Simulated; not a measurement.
`O=C[Te][SiH2][AlH2]`. Total charge 0; spin multiplicity 1. Te takes the def2 core potential.

Cartesian coordinates in Å:
```
O 0.440 1.537 2.758
C 0.324 0.777 1.861
Te 1.321 1.058 -0.066
Si 0.557 -1.289 -0.923
Al -1.194 0.330 -1.223
H -0.295 -0.140 1.894
H 1.606 -1.597 -1.930
H 0.763 -2.167 0.263
H -2.198 0.454 -0.001
H -1.323 1.035 -2.632
```

Problem. What are the harmonic wavenumbers in cm⁻¹ at PBE0-D4/def2-TZVP (finite differences of forces, unscaled)? (Best estimate.)

Solution. The calculation gave: 47, 79, 109, 142, 251, 263, 301, 374, 410, 470, 510, 545, 590, 625, 716, 855, 920, 1308, 1842, 1912, 1944, 2197, 2224, 2942.

Problem. Is this a minimum?

Solution. Yes, all 24 modes are real.

Problem. Give the ideal-gas thermochemistry at 298.15 K and 1 bar (rigid rotor, harmonic oscillator; point group C1, symmetry number 1).

Solution. Zero-point energy 129.0 kJ/mol; H(298) − E = 155.2 kJ/mol; entropy 402.8 J/(mol·K), of which translation 175.9, rotation 121.8, vibration 105.1; G(298) − E = 35.1 kJ/mol. Modes under 100 cm⁻¹ are hindered rotations or soft bends, so the harmonic entropy is rough.

Problem. And at 400, 500, 600, 800 and 1000 K?

Solution. 
```csv
T (K),H − E (kJ/mol),S (J/mol/K),G − E (kJ/mol)
400,169.7,444.3,-8.1
500,185.3,479.0,-54.3
600,202.0,509.5,-103.7
800,238.1,561.3,-211.0
1000,276.8,604.5,-327.7
```

Wall-clock times of runs on this molecule (10 atoms): PBE0-D4/def2-TZVP relaxation, 63 s; PBE0-D4/def2-TZVP vibrational analysis, 3.6 min. They ran on 4 threads of Arm Neoverse V1. The hosts were shared, and the program was a development build.
